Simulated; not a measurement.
Th XXXII, configuration [Kr] 4d10 4f13. Calculated with a radial shooting solver on a logarithmic mesh with Libxc functionals: non-relativistic Kohn-Sham, LDA (Slater exchange, Perdew-Wang correlation), spin-unpolarised, spherical densities, point nucleus; relativity is left out, which matters for an element this heavy.

Unscreened Slater integrals over Kohn-Sham orbitals (hartree).

integral,value
"F0(4f,4f)",2.6237
"F2(4f,4f)",1.3737
"F4(4f,4f)",0.89212
"F6(4f,4f)",0.65125
"F0(4f,4d)",2.5232
"F2(4f,4d)",1.2587
"F4(4f,4d)",0.81615
"G1(4f,4d)",1.3389
"G3(4f,4d)",0.90480
"G5(4f,4d)",0.65897
"F0(4f,4p)",2.4973
"F2(4f,4p)",1.2513
"G2(4f,4p)",0.99438
"G4(4f,4p)",0.72489
"F0(4f,4s)",2.4922
"G3(4f,4s)",0.82448
"F0(4d,4d)",2.4696
"F2(4d,4d)",1.2664
"F4(4d,4d)",0.85789
"F0(4d,4p)",2.4455
"F2(4d,4p)",1.2615
"G1(4d,4p)",1.5549
"G3(4d,4p)",0.99664
"F0(4d,4s)",2.4398
"G2(4d,4s)",1.1913
"F0(4p,4p)",2.4287
"F2(4p,4p)",1.2764
"F0(4p,4s)",2.4233
"G1(4p,4s)",1.6444
"F0(4s,4s)",2.4192

Derived for the open shells (J is the average intra-shell exchange parameter used in DFT+U). 4f: F4/F2 = 0.649, F6/F2 = 0.474, J = (286 F2 + 195 F4 + 250 F6)/6435 = 0.1134 hartree.

The run behind this took 0.09 s (wall time) on one thread (processor not recorded).
